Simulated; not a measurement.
`C[N](C)[InH2]` + `N=C=O` → `O=C=[N][InH2]` + `CNC` at 400 K and 1 bar (ligand exchange at the In–N bond).

Calculated with an electronic-structure code (gas phase, PBE0-D4/def2-TZVP geometries, no zero-point term in ΔE). CBS: MP2 limit from def2 TZ/QZ plus the TZ coupled-cluster correction, frozen cores. This one scheme is used for every species. def2 core potentials past Kr. For In outer-core shells are correlated without core-valence functions, which leaves a few kJ/mol of doubt a bond. Each species was taken in one conformer, which may not be the lowest.

```json
{"species": "`C[N](C)[InH2]`", "CCSD(T)/CBS energy (Eh)": "-325.40049", "H − E (kJ/mol)": "277.8", "S (J/(mol·K))": "372.8"}
{"species": "`N=C=O`", "CCSD(T)/CBS energy (Eh)": "-168.51995", "H − E (kJ/mol)": "72.4", "S (J/(mol·K))": "252.4"}
{"species": "`O=C=[N][InH2]`", "CCSD(T)/CBS energy (Eh)": "-358.93890", "H − E (kJ/mol)": "91.4", "S (J/(mol·K))": "352.9"}
{"species": "`CNC`", "CCSD(T)/CBS energy (Eh)": "-135.00321", "H − E (kJ/mol)": "264.6", "S (J/(mol·K))": "293.2"}
```

H − E and S are ideal-gas, rigid-rotor, harmonic terms from PBE0-D4/def2-TZVP, for one conformer and one mirror image of each species. 1 Eh = 2625.50 kJ/mol, R = 8.31446 J/(mol·K).

Problem. By hand: ΔE, ΔH, ΔS and ΔG.

Solution. ΔE = (-358.93890) + (-135.00321) − (-325.40049) − (-168.51995) = -0.02167 Eh = -56.9 kJ/mol. Δ(H − E) = 91.4 + 264.6 − 277.8 − 72.4 = 5.8, so ΔH = -51.1 kJ/mol. ΔS = 352.9 + 293.2 − 372.8 − 252.4 = 20.9 J/(mol·K). ΔG = -51.1 − 400 × (20.9)/1000 = -59.5 kJ/mol.

Problem. By hand: the equilibrium constant, and the temperature at which ΔG would vanish if ΔH and ΔS stayed fixed.

Solution. log₁₀ K = −ΔG/(RT ln 10) = 7.8. ΔH and −TΔS have one sign here, so there is no such temperature.

ΔH outweighs TΔS. A doubt of 5 kJ/mol in ΔE shifts log₁₀ K by 0.7 here. Other conformers and mirror images would add mixing entropy, several J/(mol·K) or more a flexible species. These are equilibria of isolated gas molecules and say nothing of rates. Largest T1 diagnostic: 0.018 (customary marks: 0.02 for closed shells, 0.045 for open ones).

Wall-clock times of runs on species here (4 to 12 atoms): PBE0-D4/def2-TZVP relaxation (4 runs), 12 to 21 s each; PBE0-D4/def2-TZVP vibrational analysis (4 runs), 16 s to 2.3 min each. They ran on 2 to 4 threads of Intel Xeon 6975P-C (where recorded). Some hosts were shared, so the times are rough. The program was a development build.
